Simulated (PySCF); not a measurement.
HF2O (SMILES F[OH+]F), charge +1, singlet, at a GFN2-xTB geometry.

Input for PySCF:
```python
from pyscf import gto, scf

mol = gto.M(
    atom='''
F    -0.021022    1.090998   -0.294972
O     0.159189    0.002840    0.494662
F    -0.050006   -1.095741   -0.273088
H    -0.634258    0.019968    1.155242
''',
    basis='6-311g**',
    charge=1,
    spin=0,
    verbose=4,
)

mf = scf.RHF(mol)
mf.kernel()
mf.analyze()
```

Problem. What does this run give for the number of basis functions, nuclear repulsion energy, HOMO-LUMO gap, total energy?

Solution. 
```json
{
 "number_of_basis_functions": "60",
 "nuclear_repulsion_energy": "84.8759 Eh",
 "HOMO-LUMO gap": "20.78 eV",
 "total_energy": "-273.7019 Eh"
}
```
